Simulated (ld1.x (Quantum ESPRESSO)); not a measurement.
## Cutoff test, americium, TM

```json
{
  "Element": "americium (Am)",
  "Generator": "ld1.x (Quantum ESPRESSO) 7.5",
  "Type": "norm-conserving Troullier–Martins (Kleinman–Bylander form)",
  "Functional": "LDA (PZ)",
  "Relativity": "fully relativistic",
  "Frozen core": "[Rn]",
  "Valence charge": "9",
  "Reference configuration": "5f7 6d0 7s2 7p0",
  "Partial waves": "7s (bound): rc 2.75 bohr; 7p (bound, empty): rc 3.15 bohr; 6d (bound, empty): rc 2.50 bohr; 5f (bound): rc 1.15 bohr",
  "Local potential": "all-electron potential smoothed inside 1.20 bohr (lloc = -1)",
  "Core correction": "Bessel-smoothed model core inside 0.55 bohr"
}
```

Open shells are filled in proportion to 2j + 1 (rel_dist='average').

The pseudo-atom Hamiltonian at the reference potential is diagonalised in spherical Bessel functions j_l(qr) that vanish at 20 bohr, with q² up to the cutoff. All-electron valence levels (Ry): 7s -0.3005, 7p1/2 -0.1067, 7p3/2 -0.0647, 6d3/2 -0.1212, 6d5/2 -0.0903, 5f5/2 -0.2395, 5f7/2 -0.1546.

How do the lowest levels (Ry) of each channel move with the cutoff, and are there ghosts?

```
cutoff (Ry)      s #1     s #2     s #3   p1/2 #1  p1/2 #2  p1/2 #3  p1/2 #4  p3/2 #1  p3/2 #2  p3/2 #3  d3/2 #1  d3/2 #2  d5/2 #1  d5/2 #2  d5/2 #3  f5/2 #1  f5/2 #2  f7/2 #1  Σ f·Δε (mRy)
          8  -12.2690  -0.2982   0.0042   -1.9635  -0.1027   0.0466   0.1735  -0.3262   0.0041   0.0939  -0.1138   0.0567  -0.0868   0.0597   0.1688   0.0985   0.2063   0.0985        2030.6
         15  -18.6881  -0.3004   0.0039   -6.6246  -0.1065   0.0460   0.1727  -1.8930  -0.0652   0.0548  -0.1211   0.0559  -0.0902   0.0592   0.1677   0.0985   0.2057   0.0985        2025.8
         30  -24.6925  -2.6601  -0.3004  -11.6697  -0.1066   0.0457   0.1706  -4.2043  -0.1382  -0.0644  -0.1212   0.0559  -0.0903   0.0592   0.1677   0.0984   0.2044   0.0984        2025.3
         45  -26.7912  -4.6038  -0.3005  -13.9338  -0.2011  -0.1067   0.0464  -5.5413  -0.6281  -0.0645  -0.1212   0.0559  -0.0903   0.0592   0.1676   0.0982   0.1994   0.0982        2023.5
         70  -27.5892  -5.9556  -0.3005  -14.9880  -0.7352  -0.1067   0.0461  -6.4815  -0.9380  -0.0645  -0.1212   0.0558  -0.2079  -0.0903   0.0593   0.0090   0.0997   0.0529        1574.7
        100  -27.6930  -6.2605  -0.3005  -15.1998  -0.9136  -0.1067   0.0461  -6.7413  -1.0310  -0.0645  -0.1212   0.0556  -0.5268  -0.0903   0.0592  -0.1913   0.0989  -0.1158         299.1
        160  -27.7047  -6.3076  -0.3005  -15.2206  -0.9379  -0.1067   0.0461  -6.7724  -1.0432  -0.0645  -0.1212   0.0554  -0.5746  -0.0903   0.0592  -0.2389   0.0989  -0.1544           2.1
        230  -27.7048  -6.3082  -0.3005  -15.2208  -0.9382  -0.1067   0.0461  -6.7727  -1.0433  -0.0645  -0.1212   0.0554  -0.5751  -0.0903   0.0592  -0.2392   0.0989  -0.1546           0.3
        400  -27.7048  -6.3082  -0.3005  -15.2208  -0.9382  -0.1067   0.0461  -6.7727  -1.0433  -0.0645  -0.1212   0.0554  -0.5751  -0.0903   0.0592  -0.2392   0.0989  -0.1546           0.0
```

Result: ghost states, extra bound levels that the all-electron valence spectrum of the same l lacks: s at -376.9 eV, p1/2 at -207.1 eV, p3/2 at -92.1 eV, s at -85.8 eV, p3/2 at -14.2 eV and 2 more (a true bound ghost makes a file unfit for plane-wave use); 10 mRy is reached at 160 Ry and 1 mRy at 180 Ry.

Its largest configuration-test error is -3531 meV.

The run behind this took 4.4 s (wall time) on one thread (processor not recorded).
